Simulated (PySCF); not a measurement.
Cf⁵⁴⁺ (californium, charge +54): UHF calculation

Configuration: [Kr] 4d8, high-spin 3F determinant. All numbers are calculated (PySCF 2.14, scalar relativity by spin-free X2C-1e, in an uncontracted even-tempered set (18 s from 7.7 bohr⁻², ratio 2.5; 14 p from 10 bohr⁻², ratio 2.5; 8 d from 10 bohr⁻², ratio 2.5; 4 f from 47 bohr⁻², ratio 2.7; 3 g from 70 bohr⁻², ratio 2.7)).

* Total energy: -30816.931952 hartree
* One-electron energy: -36649.1107 hartree
* Hartree (Coulomb) energy: 6256.9442 hartree
* Exchange energy: -424.7654 hartree
* ⟨S²⟩: 2.0002
* ⟨L²⟩: 12.003
* Sum of ⟨r⟩: 7.335 bohr
* Sum of ⟨r²⟩: 1.879 bohr²

| shell | electrons | mean orbital energy (hartree) | spread (hartree) | rms radius, mean of both spins (bohr) |
| --- | --- | --- | --- | --- |
| 1s α | 1 | -5094.47100 | 0 | 0.0138 |
| 1s β | 1 | -5094.46508 | 0 | 0.0138 |
| 2s α | 1 | -1066.55049 | 0 | 0.0560 |
| 2s β | 1 | -1066.32067 | 0 | 0.0560 |
| 2p α | 3 | -892.80846 | 0 | 0.0538 |
| 2p β | 3 | -892.55374 | 0 | 0.0538 |
| 3s α | 1 | -352.44439 | 0 | 0.142 |
| 3s β | 1 | -352.33712 | 0 | 0.142 |
| 3p α | 3 | -303.85004 | 0 | 0.148 |
| 3p β | 3 | -303.72380 | 0 | 0.148 |
| 3d α | 5 | -262.78620 | 0.09857 | 0.136 |
| 3d β | 5 | -262.52845 | 0.33284 | 0.136 |
| 4s α | 1 | -158.57044 | 0 | 0.288 |
| 4s β | 1 | -157.93484 | 0 | 0.288 |
| 4p α | 3 | -140.82966 | 0 | 0.308 |
| 4p β | 3 | -140.09260 | 0 | 0.308 |
| 4d α | 5 | -124.30738 | 0.17659 | 0.309 |
| 4d β | 3 | -123.99145 | 0 | 0.309 |

Spin-orbit coupling is strong in this species (close to jj coupling), so the high-spin LS determinant is a model state, not a physical level.

Densities and radii are taken from the X2C orbitals without a picture-change correction, which distorts them close to the nucleus.

Spin-orbit constants ζ (cm⁻¹) from the X2C one-electron operator on these orbitals: bare nucleus, nucleus screened by l(l+1)(2l+1)/3 electrons, and screened by the Breit-Pauli mean field of the electrons.

| shell | bare | screened nucleus | mean field |
| --- | --- | --- | --- |
| 2p | 24400000 | 23900000 | 23760000 |
| 3p | 5924000 | 5803000 | 5774000 |
| 3d | 874400 | 785200 | 767700 |
| 4p | 1915000 | 1876000 | 1868000 |
| 4d | 276900 | 248600 | 243700 |

To first order the Landé constant is A = -121800 cm⁻¹, so the lowest level has J = 4 and lies 45.3 eV below the centre of the term. This holds in LS coupling only, and this species is close to jj coupling.
